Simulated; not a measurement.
Total energies of Cu(SMe2)(OMe) (C₃H₉CuOS) from the program at PBE0-D4/def2-TZVPD, gas phase (1 Eh = 27.2114 eV = 2625.5 kJ/mol). The reference geometry is relaxed at r2SCAN-D4/def2-SVP.

```xyz
15

Cu   -0.2918   -0.7124    0.1236
S     1.2909    0.6870   -0.1675
C     1.0835    1.9551    1.1274
C     0.8253    1.6693   -1.6327
H     0.0581    2.3505    1.1238
H     1.8130    2.7640    0.9714
H     1.2819    1.4612    2.0880
H    -0.1895    2.0762   -1.5216
H     1.5555    2.4789   -1.7811
H     0.8536    0.9864   -2.4922
O    -1.6848   -1.7778    0.3674
C    -1.6441   -3.1576    0.4314
H    -1.2824   -3.6498   -0.5033
H    -2.6629   -3.5686    0.6120
H    -1.0062   -3.5623    1.2536
```

```json
{"state": "charge 0 singlet", "geometry": "reference", "energy (Eh)": "-2233.17971"}
{"state": "charge -1 doublet", "geometry": "reference", "energy (Eh)": "-2233.16420"}
{"state": "free Cu atom (doublet)", "geometry": "–", "energy (Eh)": "-1640.24421"}
{"state": "free S atom (triplet)", "geometry": "–", "energy (Eh)": "-397.97420"}
{"state": "free C atom (triplet)", "geometry": "–", "energy (Eh)": "-37.80543"}
{"state": "free H atom (doublet)", "geometry": "–", "energy (Eh)": "-0.50104"}
{"state": "free O atom (triplet)", "geometry": "–", "energy (Eh)": "-75.01925"}
```

Q: Work out the vertical electron affinity, to the doublet.

A: E(charge 0 singlet) − E(charge -1 doublet) = -2233.17971 − (-2233.16420) = -0.01551 Eh = -0.42 eV; negative, so the extra electron isn't bound.

Q: What is the binding energy per atom against free atoms?

A: Atoms: 1 × (-1640.24421) + 1 × (-397.97420) + 3 × (-37.80543) + 9 × (-0.50104) + 1 × (-75.01925) = -2231.16331 Eh. Binding: -2231.16331 − (-2233.17971) = 2.01640 Eh = 54.87 eV, or 3.66 eV for each of 15 atoms (no zero-point energy, no counterpoise term).

At PBE0-D4/def2-TZVPD the highest occupied level of the charge -1 doublet lies above zero (up to 1.51 eV). By energy differences it is unbound by 0.42 eV (vertical, against the charge 0 singlet, at PBE0-D4/def2-TZVPD) and held by the finite basis.

Of two timed runs behind this (PBE0-D4/def2-TZVPD single point; inputs of 15 atoms), the shorter took 11 s of wall time and the longer 2.1 min, on 4 threads of Arm Neoverse V1. Launch command: `dft run in.yaml --threads 4 --pin off --events-out ev --progress --plain --max-ram 8704MiB`. The hosts were shared with other jobs. The program was a development build.
